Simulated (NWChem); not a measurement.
```tsv
	SMILES	formula	geometry optimised at
A	C#CB(N)O	C2H4BNO	B3LYP/6-31G* (spherical d)
B	NC[Si@@H](O)F	CH6FNOSi	B3LYP/6-31G* (spherical d)
C	OB1C=NC1	C2H4BNO	B3LYP/6-31G* (spherical d)
D	CN[Si@H](O)F	CH6FNOSi	B3LYP/6-31G* (spherical d)
```

### Question
Rank by dipole moment, lowest first, as NWChem gives it at Hartree-Fock/def2-TZVP. Flexible species stand in one conformer each, which need not be the lowest.

### Answer
D (0.84 D), A (1.11 D), B (2.19 D), C (2.71 D)
